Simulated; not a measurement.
Results of a calculation; reference values are marked as such.
Fm4+, 96 electrons, occupied as [Xe] 4f14 5d10 5f10 6s1.5 6p6 7p0.5 (fractional occupations, a model configuration). Level of theory: Dirac Kohn-Sham, PBE, spin-unpolarised, spherical densities, finite nucleus; open shells fill j = l - 1/2 first; Fermi nuclear charge, rms radius 5.89 fm (estimated from 0.836 A^(1/3) + 0.57 fm) (a radial shooting solver on a logarithmic mesh with Libxc functionals).

X-ray form factor f0, the Fourier transform of the density (f0(0) = 96):

sin(theta)/lambda (1/angstrom),f0 (electrons)
0.05,95.129
0.1,92.698
0.15,89.135
0.2,84.904
0.25,80.387
0.3,75.865
0.4,67.501
0.5,60.480
0.6,54.718
0.8,45.841
1,39.258
1.25,32.993
1.5,27.978
2,20.404

Timing: the calculation behind this needed 0.17 s of wall time on one thread (processor not recorded).
